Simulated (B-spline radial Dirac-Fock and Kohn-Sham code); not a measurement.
**Satellites and hypersatellites of the K lines of At⁶²⁺**

System: At⁶²⁺ in the configuration [Ar] 3d5.

The computed values come from an atomic code on a B-spline grid: Dirac-Fock energy differences between relaxed states, corrected for Breit and QED terms. Each two-hole energy is an average over J within one jj subconfiguration, not an observable level; in light atoms, where LS coupling holds, the j-resolved values are not observed lines, and for a K spectator the Kα1 hypersatellite is nearly forbidden. Correlation and solid-state effects are left out.

Lines without a spectator: Kα2 (K-L2) 79040.8 eV, Kα1 (K-L3) 81640.5 eV, Kβ3 (K-M2) 92265.2 eV, Kβ1 (K-M3) 92917.2 eV. Shifts in eV with one spectator hole (a dash: not computed, or left out as unreliable):

| spectator hole | Kα2 | Kα1 | Kβ3 | Kβ1 |
| --- | --- | --- | --- | --- |
| K (1s) | +1224.8 | +1353.0 | +1605.6 | +1638.8 |
| L2 (2p1/2) | +170.2 | +239.1 | – | +436.3 |
| L3 (2p3/2) | +110.9 | +129.5 | +299.0 | – |
| M2 (3p1/2) | – | +46.4 | +87.7 | +103.3 |
| M3 (3p3/2) | +22.24 | – | +70.1 | +73.5 |
